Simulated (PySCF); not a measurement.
A GIAO shielding run with PySCF 2.14.0 with density-fitted response routines (density fitting, non-relativistic, gas phase) on SMILES CC[Si@H]([SiH3])[SiH2][SiH3], C2H14Si4:

```
$ OMP_NUM_THREADS=1 python probes_run.py task.json out

{"job": {"kind": "nmr", "xc": "PBE0", "basis": "pcSseg-1"}, "charge": 0, "multiplicity": 1}
C     -1.598722    -1.882561     0.120774
C     -1.081946    -0.900527    -0.921187
Si    -0.820543     0.864543    -0.220739
Si    -0.042810     2.225674    -1.931479
Si     0.564883     0.688908     1.650532
Si     2.407251    -0.684344     1.366628
H     -1.780959    -2.862766    -0.318581
H     -0.878451    -2.003095     0.928780
H     -2.532403    -1.525952     0.551064
H     -0.142175    -1.278196    -1.330896
H     -1.786908    -0.865897    -1.753896
H     -2.180706     1.302101     0.171894
H     -0.966948     2.424979    -3.050872
H      1.192575     1.697822    -2.519644
H      0.279088     3.561208    -1.423533
H     -0.189718     0.263064     2.842574
H      1.011987     2.045319     2.015274
H      3.268200    -0.815728     2.543611
H      2.013914    -2.048307     0.998328
H      3.259244    -0.195567     0.278330
```

Hardware: 1 thread of an Arm Neoverse N1, shared host. The job also computes population analyses, field gradients.

**Question.** How large is the calculation?

**Answer.** 82 electrons, 200 basis functions and 1134 auxiliary functions.

**Question.** How long does it take, and how much memory does it need?

**Answer.** 62 s of wall time, with 12 SCF cycles and 4 response iterations; peak memory 0.9 GiB. Times on a shared host scatter by some tens of per cent.
